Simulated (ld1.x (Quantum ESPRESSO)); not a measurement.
# gadolinium (Gd): ultrasoft pseudisation with PBE, scalar-relativistic reference atom.

ld1.x (Quantum ESPRESSO) 7.5 was run on this input:

```
&input
   title='Gd', zed=64., rel=1, dft='PBE', iswitch=3,
   config='[Xe] 4f7 5d1 6s1.75 6p0.25',
   nld=4, rlderiv=3.90, eminld=-6.0, emaxld=5.0, deld=0.02
 /
 &inputp
   pseudotype=3, tm=.true., lloc=-1, rcloc=2.70,
   nlcc=.true., new_core_ps=.true., rcore=1.05,
   which_augfun='PSQ', rmatch_augfun=0.80,
   file_pseudopw='Gd.UPF', file_wfcaegen='ae.wfc', file_wfcncgen='nc.wfc', file_beta='beta', file_chi='chi', file_wfcusgen='us.wfc'
 /
8
5S  1  0   2.00   0.00  1.70  1.95  0.0
6S  2  0   1.75   0.00  1.70  1.95  0.0
5P  2  1   6.00   0.00  2.05  2.60  0.0
6P  3  1   0.25   0.00  2.05  2.60  0.0
5D  3  2   1.00   0.00  3.35  3.60  0.0
5D  3  2   0.00   0.65  3.35  3.60  0.0
4F  4  3   7.00   0.00  1.10  1.45  0.0
4F  4  3   0.00   0.30  1.10  1.45  0.0
 &test
   configts(1)='4f7 5s2 5p6 5d1 6s1.75 6p0.25'
 /
```

Command:

```bash
ld1.x < Gd.in > Gd.out
```

Resulting log (shortened: banner, matrices, multipoles, cross overlaps and the repeated all-electron block are left out):

```
Program LD1 v.7.5
     --------------------------- All-electron run ----------------------------

     Gd
     scalar relativistic calculation

     atomic number is 64.00
     dft =PBE   lsd =0 sic =0 latt =0  beta=0.20 tr2=1.0E-14
     Exchange-correlation= PBE
                           (   1   4   3   4   0   0   0)
     mesh =1263 r(mesh) = 101.10069 a.u. xmin = -7.00 dx = 0.01250
     1 Ry =  13.60569312 eV, c = 137.03599908

     n l     nl                  e(Ry)          e(Ha)          e(eV)
     1 0     1S 1( 2.00)     -3682.6713     -1841.3356    -50105.2951
     2 0     2S 1( 2.00)      -608.0768      -304.0384     -8273.3065
     2 1     2P 1( 6.00)      -541.0876      -270.5438     -7361.8721
     3 0     3S 1( 2.00)      -134.8255       -67.4127     -1834.3943
     3 1     3P 1( 6.00)      -114.0765       -57.0382     -1552.0897
     4 0     4S 1( 2.00)       -27.1777       -13.5889      -369.7715
     4 1     4P 1( 6.00)       -20.3390       -10.1695      -276.7266
     3 2     3D 1(10.00)       -86.7015       -43.3508     -1179.6347
     5 0     5S 1( 2.00)        -3.6806        -1.8403       -50.0773
     5 1     5P 1( 6.00)        -2.0284        -1.0142       -27.5984
     4 2     4D 1(10.00)       -10.8816        -5.4408      -148.0521
     4 3     4F 1( 7.00)        -0.6638        -0.3319        -9.0309
     5 2     5D 1( 1.00)        -0.2057        -0.1028        -2.7987
     6 0     6S 1( 1.75)        -0.3176        -0.1588        -4.3216
     6 1     6P 1( 0.25)        -0.1096        -0.0548        -1.4912

     final scf error:  9.5E-15 reached in  31 iterations

     Etot =  -22542.195951 Ry,  -11271.097976 Ha, -306702.200432 eV

     Ekin =   24207.930594 Ry,   12103.965297 Ha,  329365.674806 eV
     Encl =  -54988.597121 Ry,  -27494.298561 Ha, -748157.977699 eV
     Eh   =    8735.479033 Ry,    4367.739517 Ha,  118852.247011 eV
     Exc  =    -497.008457 Ry,    -248.504229 Ha,   -6762.144550 eV

     normalization and overlap integrals

     s(1S/1S) =  1.000000  <r> =   0.0219  <r2> =    0.0007  r(max) =   0.0140
     s(2S/2S) =  1.000000  <r> =   0.0933  <r2> =    0.0103  r(max) =   0.0794
     s(2P/2P) =  1.000000  <r> =   0.0824  <r2> =    0.0083  r(max) =   0.0642
     s(3S/3S) =  1.000000  <r> =   0.2444  <r2> =    0.0682  r(max) =   0.2239
     s(3P/3P) =  1.000000  <r> =   0.2430  <r2> =    0.0684  r(max) =   0.2212
     s(4S/4S) =  1.000000  <r> =   0.5528  <r2> =    0.3448  r(max) =   0.5174
     s(4P/4P) =  1.000000  <r> =   0.5851  <r2> =    0.3893  r(max) =   0.5372
     s(3D/3D) =  1.000000  <r> =   0.2212  <r2> =    0.0575  r(max) =   0.1811
     s(5S/5S) =  1.000000  <r> =   1.3324  <r2> =    1.9967  r(max) =   1.1956
     s(5P/5P) =  1.000000  <r> =   1.5602  <r2> =    2.7667  r(max) =   1.3547
     s(4D/4D) =  1.000000  <r> =   0.6359  <r2> =    0.4690  r(max) =   0.5577
     s(4F/4F) =  1.000000  <r> =   0.8658  <r2> =    0.9885  r(max) =   0.5647
     s(5D/5D) =  1.000000  <r> =   2.8136  <r2> =    9.8002  r(max) =   1.9467
     s(6S/6S) =  1.000000  <r> =   3.9696  <r2> =   17.9117  r(max) =   3.3741
     s(6P/6P) =  1.000000  <r> =   5.6011  <r2> =   36.2617  r(max) =   4.5545

     ------------------------ End of All-electron run ------------------------

     --------------------- Generating US pseudopotential ---------------------

      Generating local potential from pseudized AE potential:
      Matching radius rcloc =   2.7000

      Local pseudo, rcloc= 2.694 Estimated cut-off energy=     3.42 Ry

      Computing core charge for nlcc:

       r > 1.06 : true rho core
      Core charge pseudized with two Bessel functions
      Integrated core pseudo-charge :  16.38
      Wfc-us  5S rcutus= 1.947  Estimated cut-off energy=    14.20 Ry
      Wfc-us  6S rcutus= 1.947  Estimated cut-off energy=    27.69 Ry
      Wfc-us  5P rcutus= 2.628  Estimated cut-off energy=    12.52 Ry
      Wfc-us  6P rcutus= 2.628  Estimated cut-off energy=    23.34 Ry
      Wfc-us  5D rcutus= 3.637  Estimated cut-off energy=     8.79 Ry
      Wfc-us  5D rcutus= 3.637  Estimated cut-off energy=    16.25 Ry
      Wfc-us  4F rcutus= 1.442  Estimated cut-off energy=    76.78 Ry
      Wfc-us  4F rcutus= 1.442  Estimated cut-off energy=   107.98 Ry

     Q pseudized with Bessel functions
     Expected ecutrho=     834.3077 due to l1=  3   l2=  3

     ------------------- End of pseudopotential generation -------------------

     Computing logarithmic derivative in   3.89575
     Computing logarithmic derivative in   3.89575
     Computing the partial wave expansion
     R is outside the sphere for l=    0 j= 0.00
     R is outside the sphere for l=    0 j= 0.00
     R is outside the sphere for l=    1 j= 0.00
     R is outside the sphere for l=    1 j= 0.00
     R is outside the sphere for l=    2 j= 0.00
     R is outside the sphere for l=    2 j= 0.00
     R is outside the sphere for l=    3 j= 0.00
     R is outside the sphere for l=    3 j= 0.00

     ---------------------- Testing the pseudopotential ----------------------

     Gd
     scalar relativistic calculation

     atomic number is 64.00   valence charge is 18.00
     dft =PBE   lsd =0 sic =0 latt =0  beta=0.20 tr2=1.0E-14
     mesh =1263 r(mesh) = 101.10069 xmin = -7.00 dx = 0.01250

     n l     nl             e AE (Ry)        e PS (Ry)    De AE-PS (Ry)
     4 3     4F   1( 7.00)       -0.66376       -0.66367       -0.00009
     1 0     5S   1( 2.00)       -3.68061       -3.68056       -0.00005
     2 1     5P   1( 6.00)       -2.02844       -2.02840       -0.00004
     3 2     5D   1( 1.00)       -0.20570       -0.20568       -0.00002
     2 0     6S   1( 1.75)       -0.31763       -0.31762       -0.00001
     3 1     6P   1( 0.25)       -0.10960       -0.10960       -0.00000

     eps = 6.9E-15  iter =  7

     Etot =  -22542.195951 Ry,  -11271.097976 Ha, -306702.200432 eV
     Etotps =  -271.153038 Ry,    -135.576519 Ha,   -3689.225026 eV

     Ekin =      54.222533 Ry,      27.111266 Ha,     737.735141 eV
     Encl =    -440.377583 Ry,    -220.188792 Ha,   -5991.642256 eV
     Ehrt =     203.869458 Ry,     101.934729 Ha,    2773.785284 eV
     Ecxc =     -80.854105 Ry,     -40.427053 Ha,   -1100.076146 eV
     (Ecc =     -46.479868 Ry,     -23.239934 Ha,    -632.390819 eV)
     Epseu=      -8.013340 Ry,      -4.006670 Ha,    -109.027048 eV

     ---------------------- End of pseudopotential test ----------------------
```

The ghost test of this file was not conclusive. Its overlap operator is not positive definite in a basis up to 400 Ry (lowest eigenvalue s -3.37, d -0.95), so the file is unfit for use: the generalised eigenproblem breaks down once the basis is large enough, and its test numbers describe a broken file.

Generation and configuration tests took about 1.9 s on one core of a shared server CPU.

Transferability test of the new file with ld1.x, input:

```
&input
   title='Gd', zed=64., rel=1, dft='PBE', iswitch=2,
   config='[Xe] 4f7 5d1 6s1.75 6p0.25'
 /
 &test
   file_pseudo='Gd.UPF', nconf=8,
   configts(1)='4f7 5s2 5p6 5d1 6s1.75 6p0.25',
   configts(2)='4f7 5s2 5p6 5d1 6s2 6p0',
   configts(3)='4f7 5s2 5p6 5d1 6s1 6p0',
   configts(4)='4f7 5s2 5p6 5d1 6s0 6p0',
   configts(5)='4f6 5s2 5p6 5d1 6s2 6p0',
   configts(6)='4f6 5s2 5p6 5d2 6s1 6p0',
   configts(7)='4f7 5s2 5p6 5d2 6s1 6p0',
   configts(8)='4f7 5s2 5p6 5d2 6s0 6p0'
 /
```

```bash
ld1.x < Gd.test.in > Gd.test.out
```

Pseudopotential blocks of its output, shortened (energy terms left out; the distinct warnings before each block abridged to one line each):

```
     ---------------------- Testing the pseudopotential ----------------------

     n l     nl             e AE (Ry)        e PS (Ry)    De AE-PS (Ry)
     4 3     4F   1( 7.00)       -0.66376       -0.66367       -0.00009
     1 0     5S   1( 2.00)       -3.68061       -3.68056       -0.00005
     2 1     5P   1( 6.00)       -2.02844       -2.02840       -0.00004
     3 2     5D   1( 1.00)       -0.20570       -0.20568       -0.00002
     2 0     6S   1( 1.75)       -0.31763       -0.31762       -0.00001
     3 1     6P   1( 0.25)       -0.10960       -0.10960       -0.00000

     eps = 6.9E-15  iter =  7

     Etot =  -22542.195951 Ry,  -11271.097976 Ha, -306702.200432 eV
     Etotps =  -271.153038 Ry,    -135.576519 Ha,   -3689.225026 eV

     ---------------------- End of pseudopotential test ----------------------

          ---------------------- Testing the pseudopotential ----------------------

     n l     nl             e AE (Ry)        e PS (Ry)    De AE-PS (Ry)
     4 3     4F   1( 7.00)       -0.63921       -0.63953        0.00032
     1 0     5S   1( 2.00)       -3.65584       -3.65623        0.00039
     2 1     5P   1( 6.00)       -2.00387       -2.00414        0.00027
     3 2     5D   1( 1.00)       -0.18615       -0.18629        0.00014
     2 0     6S   1( 2.00)       -0.30324       -0.30333        0.00009
     3 1     6P   1( 0.00)       -0.09796       -0.09799        0.00003

     eps = 2.5E-15  iter = 12

     Etot =  -22542.247590 Ry,  -11271.123795 Ha, -306702.903008 eV
     Etotps =  -271.204698 Ry,    -135.602349 Ha,   -3689.927889 eV
     dEtot_ae =      -0.051638 Ry
     dEtot_ps =      -0.051659 Ry,   Delta E=       0.000021 Ry

     ---------------------- End of pseudopotential test ----------------------

          ---------------------- Testing the pseudopotential ----------------------

     n l     nl             e AE (Ry)        e PS (Ry)    De AE-PS (Ry)
     4 3     4F   1( 7.00)       -1.10470       -1.10237       -0.00233
     1 0     5S   1( 2.00)       -4.12176       -4.11925       -0.00251
     2 1     5P   1( 6.00)       -2.46922       -2.46756       -0.00166
     3 2     5D   1( 1.00)       -0.61762       -0.61678       -0.00084
     2 0     6S   1( 1.00)       -0.68174       -0.68096       -0.00077
     3 1     6P   1( 0.00)       -0.42135       -0.42102       -0.00033

     eps = 6.8E-15  iter = 16

     Etot =  -22541.759205 Ry,  -11270.879602 Ha, -306696.258189 eV
     Etotps =  -270.716455 Ry,    -135.358227 Ha,   -3683.285008 eV
     dEtot_ae =       0.436747 Ry
     dEtot_ps =       0.436583 Ry,   Delta E=       0.000163 Ry

     ---------------------- End of pseudopotential test ----------------------

          Warning: n=4, l=3 expected 0 nodes, found 1
     ---------------------- Testing the pseudopotential ----------------------

     n l     nl             e AE (Ry)        e PS (Ry)    De AE-PS (Ry)
     4 3     4F   1( 7.00)       -1.65115       -1.64672       -0.00443
     1 0     5S   1( 2.00)       -4.66838       -4.66359       -0.00479
     2 1     5P   1( 6.00)       -3.01217       -3.00928       -0.00289
     3 2     5D   1( 1.00)       -1.11556       -1.11418       -0.00138
     2 0     6S   1( 0.00)       -1.10492       -1.10316       -0.00176
     3 1     6P   1( 0.00)       -0.78877       -0.78834       -0.00044

     eps = 2.3E-15  iter = 12

     Etot =  -22540.869868 Ry,  -11270.434934 Ha, -306684.158152 eV
     Etotps =  -269.828157 Ry,    -134.914078 Ha,   -3671.199094 eV
     dEtot_ae =       1.326083 Ry
     dEtot_ps =       1.324882 Ry,   Delta E=       0.001202 Ry

     ---------------------- End of pseudopotential test ----------------------
```

The test run then stopped with an error in chargeps: “negative rho”.
